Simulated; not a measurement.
Ar I, 18 electrons, occupied as [Ne] 3s2 3p4 4f2 (not the ground configuration).

All-electron calculation, non-relativistic Kohn-Sham, exchange-only B88, spin-unpolarised, spherical densities, point nucleus. Program: a radial shooting solver on a logarithmic mesh with Libxc functionals.

Energy parts (hartree):
part                   energy
total              -525.39652
kinetic             525.39653
electron-nucleus  -1238.43481
Hartree             217.05447
exchange            -29.41271

Orbitals (lengths in bohr, moments of r in powers of bohr; r(90%) holds 90 % of the orbital's charge):
| orbital | occ. | eigenvalue (hartree) | r(90%) |
|---|---|---|---|
| 1s | 2 | -115.1130 | 0.154 |
| 2s | 2 | -11.68377 | 0.650 |
| 2p | 6 | -9.30723 | 0.624 |
| 3s | 2 | -1.60291 | 2.00 |
| 3p | 4 | -1.05936 | 2.26 |
| 4f | 2 | -0.01247 | 17.1 |

The highest occupied level is 4f at -0.339 eV. Virial ratio -V/T = 2.00000. The electron density at the nucleus is 3852 e/bohr^3. Summed over all electrons, <r^2> = 313.1 bohr^2, which gives a Langevin (diamagnetic) susceptibility term of -248 x 10^-6 cm^3/mol.

Time and hardware: the run behind this took 0.08 s on one thread (processor not recorded).
